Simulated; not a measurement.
Reaction (redistribution): `N[Si](N)(F)F` + `CN[SiH]([SiH3])Cl` → `CN[Si](N)(F)F` + `N[SiH]([SiH3])Cl`

Program: an electronic-structure code. Geometries: PBE0-D4/def2-TZVP. ΔE: electronic, gas phase. CBS: MP2 limit from def2 TZ/QZ plus the TZ coupled-cluster correction, frozen cores. Functionals use def2-TZVPP. B3LYP here is the variant with VWN-RPA as its local correlation; programs differ in this. One conformer a species, not always the lowest.

`N[Si](N)(F)F`:

Z-matrix (Å, degrees):
```
Si
N 1 1.684
F 1 1.591 2 116.6
N 1 1.684 2 110.3 3 119.5
F 1 1.591 2 104.9 3 -114.2
H 2 1.005 1 121.6 3 -69.2
H 2 1.006 1 121.5 3 85.8
H 4 1.005 1 121.6 2 50.3
H 4 1.006 1 121.5 2 -154.7
```

`CN[SiH]([SiH3])Cl`:

```xyz
13

C     0.178   -1.260   -1.409
N    -0.114   -1.352    0.007
Si   -0.671   -0.063    0.969
Si    0.658    1.843    0.699
Cl   -2.609    0.565    0.515
H    -0.687   -1.491   -2.041
H     0.498   -0.245   -1.654
H     0.995   -1.933   -1.683
H    -0.347   -2.285    0.309
H    -0.727   -0.570    2.362
H     0.145    2.923    1.582
H     2.074    1.553    1.055
H     0.607    2.314   -0.711
```

`CN[Si](N)(F)F`:

```xyz
12

C    -0.837    1.704    0.396
N     0.115    0.745   -0.128
Si    0.209   -0.891    0.253
N     0.989   -1.729   -0.984
F    -1.281   -1.342    0.589
F     1.015   -1.269    1.574
H    -1.198    2.370   -0.393
H    -0.417    2.320    1.199
H    -1.701    1.175    0.799
H     0.918    1.160   -0.571
H     1.509   -2.569   -0.795
H     0.679   -1.673   -1.938
```

`N[SiH]([SiH3])Cl`:

```xyz
10

N    -0.572   -1.665   -0.305
Si   -0.213   -0.076   -0.810
Si    0.341    1.225    1.050
Cl    1.400    0.071   -2.120
H     0.039   -2.149    0.334
H    -1.023   -2.310   -0.935
H    -1.382    0.411   -1.581
H     0.828    2.559    0.616
H     1.420    0.538    1.812
H    -0.838    1.397    1.941
```

```tsv
level	ΔE (kcal/mol)	difference from CCSD(T)/CBS
PBE-D4	0.7	-0.1
r2SCAN-D4	0.7	-0.1
B3LYP-D4	0.7	-0.1
ωB97X-V	0.6	-0.2
ωB97M-V	0.7	-0.1
B2PLYP	0.5	-0.3
B3LYP	0.2	-0.6
HF/def2-TZVPP	0.1	-0.7
MP2/def2-TZVPP	1.0	0.2
SCS-MP2/def2-TZVPP	0.8	0.0
CCSD(T)/def2-TZVPP	0.8	0.0
HF/def2-QZVPP	0.1	-0.7
MP2/def2-QZVPP	1.0	0.2
SCS-MP2/def2-QZVPP	0.8	0.0
MP2/CBS(def2)	1.1	0.3
CCSD/CBS(def2)	0.7	-0.1
CCSD(T)/CBS	0.8	0
```

Largest T1 diagnostic among the species: 0.011.

CCSD(T)/CBS has its own doubt, a few kJ/mol and more with outer-core shells, so smaller differences from it don't rank the levels.

Wall-clock times of runs on species here (9 to 13 atoms): PBE-D4/def2-TZVPP single point (4 runs), 2.4 to 11 s each; r2SCAN-D4/def2-TZVPP single point (4 runs), 3.8 to 16 s each; wB97X-V/def2-TZVPP single point (4 runs), 7 to 24 s each; B97M-V/def2-TZVPP single point (3 runs), 18 to 23 s each; PBE0-D4/def2-TZVP relaxation (4 runs), 32 s to 1.8 min each; PBE0-D4/def2-TZVP vibrational analysis (3 runs), 3.4 to 6.6 min each. They ran on 2 to 4 threads of various AMD EPYC, Arm Neoverse and Intel Xeon processors (where recorded). Some hosts were shared, and the program was a development build.
